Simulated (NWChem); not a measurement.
System: AlH2SF3; SMILES of its parts S.[F][Al]([F])[F]

```xyz
7

Al    -0.0983    -0.6330    -0.0441
F      1.4921    -0.7345     0.4345
F     -1.2694    -1.1208     1.0228
F     -0.4069    -0.7839    -1.6723
S     -0.2237     1.8519     0.0106
H      1.1219     1.9453     0.1231
H     -0.1984     1.9109    -1.3414
```
Atoms are numbered in this order, from 1.

Computed with NWChem. Pople sets run with spherical d functions. Structure relaxed at the PBE0/def2-SVP level. Atomic charges in e: unrestrained fits to the electrostatic potential beside Mulliken populations; buried atoms are poorly determined by the fit.

### Question
What does the run give for Hartree-Fock/6-31G*? Quantities: ESP Al1; Mulliken Al1; ESP F2; Mulliken F2; ESP F3; Mulliken F3; ESP F4; Mulliken F4; ESP S5; Mulliken S5; relative RMS misfit of the potential (%).

### Answer
```json
{
  "ESP Al1": "1.45",
  "Mulliken Al1": "1.65",
  "ESP F2": "-0.57",
  "Mulliken F2": "-0.61",
  "ESP F3": "-0.55",
  "Mulliken F3": "-0.61",
  "ESP F4": "-0.57",
  "Mulliken F4": "-0.61",
  "ESP S5": "-0.17",
  "Mulliken S5": "-0.20",
  "relative RMS misfit of the potential (%)": "15"
}
```
